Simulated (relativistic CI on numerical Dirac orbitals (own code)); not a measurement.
**Sensitivity of the levels of Bh⁹²⁺ to α and to the nuclear radius**

These numbers are calculated, not measured: Dirac-Coulomb-Breit CI, orbitals from a KLI potential per configuration, derivatives by finite differences, unscaled Slater integrals, QED left out (own radial code, finite nucleus).

CI space (outside the closed core [Ne]): 3s2.3p3, 3s2.3p2.3d, 3s.3p4, 3s2.3p.3d2, 3p5, 3s.3p3.3d, 3p3.3d2, 3s.3p2.3d2. Levels of other configurations are missing.

With x = (α/α₀)² − 1 an excitation energy changes as ω = ω₀ + qx; K = 2q/ω₀ is the relative enhancement. Terms are leading LS components, so labels can repeat. The field-shift factor is F = δν/δ⟨r²⟩ for the transition from the lowest level.

Lowest level 3s2.3p3 2P°_3/2.

| Level | ω₀ (cm⁻¹) | q (cm⁻¹) | K | F (GHz/fm²) |
| --- | --- | --- | --- | --- |
| 3s2.3p2.3d 2D_3/2 | 3040990 | 353500 | 0.233 | 557 |
| 3s2.3p2.3d 2D_5/2 | 6783771 | 4.123e+06 | 1.22 | 1210 |
| 3s2.3p3 4S°_3/2 | 18414010 | 3.077e+07 | 3.34 | -40700 |
| 3s2.3p3 2D°_5/2 | 18543042 | 3.072e+07 | 3.31 | -40800 |
| 3s2.3p3 2P°_1/2 | 18755421 | 3.077e+07 | 3.28 | -40700 |
| 3s.3p4 4P_5/2 | 21147758 | 3.153e+07 | 2.98 | -194000 |
| 3s2.3p2.3d 4F_3/2 | 21326880 | 3.118e+07 | 2.92 | -78200 |
| 3s2.3p2.3d 4F_5/2 | 21385645 | 3.106e+07 | 2.9 | -50200 |
| 3s2.3p2.3d 4D_1/2 | 21419674 | 3.11e+07 | 2.9 | -54000 |
| 3s2.3p2.3d 2D_3/2 | 21518512 | 3.122e+07 | 2.9 | -97500 |
| 3s2.3p2.3d 2G_7/2 | 21521343 | 3.099e+07 | 2.88 | -39900 |
| 3s.3p4 2S_1/2 | 21529471 | 3.144e+07 | 2.92 | -151000 |
| 3s2.3p2.3d 2D_5/2 | 21990625 | 3.124e+07 | 2.84 | -51000 |

At this charge energies of transitions that change n are usually good to better than 1 %, and those within a shell (Δn = 0) to a few per cent.
